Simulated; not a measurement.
Species: the osmium ion Os3+. Configuration: [Xe] 4f14 5d5. All-electron calculation, scalar-relativistic Kohn-Sham, revPBE, spin-polarised, spherical densities, point nucleus; open shells are filled with parallel spins first (spin-orbit coupling, left out, can overturn this in heavy ions). Program: a radial shooting solver on a logarithmic mesh with Libxc functionals.

Unscreened Slater integrals over Kohn-Sham orbitals (hartree). They are taken over the spin-up orbitals. Empty in this configuration: 6s.

integral,value
"F0(5d,5d)",0.56519
"F2(5d,5d)",0.29708
"F4(5d,5d)",0.19743
"F0(5d,5p)",0.64258
"F2(5d,5p)",0.31883
"G1(5d,5p)",0.38130
"G3(5d,5p)",0.23636
"F0(5d,4f)",0.72596
"F2(5d,4f)",0.17044
"F4(5d,4f)",0.079879
"G1(5d,4f)",0.060675
"G3(5d,4f)",0.054980
"G5(5d,4f)",0.043404
"F0(5d,5s)",0.66865
"G2(5d,5s)",0.24647
"F0(5d,6s)",0.42669
"G2(5d,6s)",0.10987
"F0(5p,5p)",0.77270
"F2(5p,5p)",0.41767
"F0(5p,4f)",0.94774
"F2(5p,4f)",0.29840
"G2(5p,4f)",0.12340
"G4(5p,4f)",0.10155
"F0(5p,5s)",0.82455
"G1(5p,5s)",0.55050
"F0(5p,6s)",0.45193
"G1(5p,6s)",0.040388
"F0(4f,4f)",1.6477
"F2(4f,4f)",0.80547
"F4(4f,4f)",0.51010
"F6(4f,4f)",0.36837
"F0(4f,5s)",1.0657
"G3(4f,5s)",0.15780
"F0(4f,6s)",0.48473
"G3(4f,6s)",0.017208
"F0(5s,5s)",0.89210
"F0(5s,6s)",0.46041
"G0(5s,6s)",0.022901
"F0(6s,6s)",0.36973

Derived for the open shells (J is the average intra-shell exchange parameter used in DFT+U). 5d: Racah B = F2/49 - 5 F4/441 = 0.003824 hartree, C = 35 F4/441 = 0.01567 hartree, C/B = 4.10, F4/F2 = 0.665, J = (F2 + F4)/14 = 0.03532 hartree.

Cost: the run behind this took 0.33 s of wall time on one thread of Arm Neoverse V2. The host was shared with other jobs.
